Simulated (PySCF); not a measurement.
**Atomic charges by several schemes**

Compound: Cu(CO)I, CCuIO (singlet state).
Cartesian coordinates in Å at the PBE0-D3(BJ)/def2-SVP level; atoms count from 1:
```xyz
4
CCuIO angstrom
Cu    -0.0113    0.0095   -0.5996
C      0.0004   -0.0001    1.2300
O      0.0172   -0.0144    2.3589
I     -0.0063    0.0051   -2.9893
```

Density: PBE0/pcSseg-1 (pcSseg-2 on Cu, def2-TZVP on I) (PySCF); schemes: Mulliken and ESP-fitted. Geometry: PBE0-D3(BJ)/def2-SVP; no solvent, vibrations or thermal averaging. Atoms past krypton carry effective core potentials; spin–orbit coupling is left out.

Question: For which atoms does the sign change between the 2 schemes (beyond +0.03 e in one, beyond −0.03 e in another)?

Answer: For none.

Question: Do the Mulliken and ESP-fitted schemes agree on where the charge is highest?

Answer: All schemes agree: Mulliken C2 (+0.291); ESP-fitted C2 (+0.404).

Question: What partial charge does each atom carry?

Answer: In e:

```json
{"atom": "Cu1", "environment": "copper bonded to C and I", "Mulliken": "+0.257", "ESP-fitted": "+0.069"}
{"atom": "C2", "environment": "carbon bonded to Cu and O", "Mulliken": "+0.291", "ESP-fitted": "+0.404"}
{"atom": "O3", "environment": "oxygen bonded to C", "Mulliken": "-0.133", "ESP-fitted": "-0.161"}
{"atom": "I4", "environment": "iodine bonded to Cu", "Mulliken": "-0.415", "ESP-fitted": "-0.311"}
```

Mean size of the charges over all atoms: Mulliken 0.274 e, ESP-fitted 0.236 e. Each set sums to the total charge, 0, to within 0.001 e. The ESP scheme is a least-squares fit of atom-centred charges to the potential on four shells outside the van der Waals surface, with the total charge fixed. The Mulliken scheme gives each basis function's population to the atom it is centred on and halves the overlap population of two atoms between them.

Question: How many electrons does the Mulliken scheme count on Cu1?

Answer: Z − q = 29 − (+0.257) = 28.743.

The PySCF run behind this (4 atoms in its input) took 14 s (wall time) on one thread (processor not recorded).
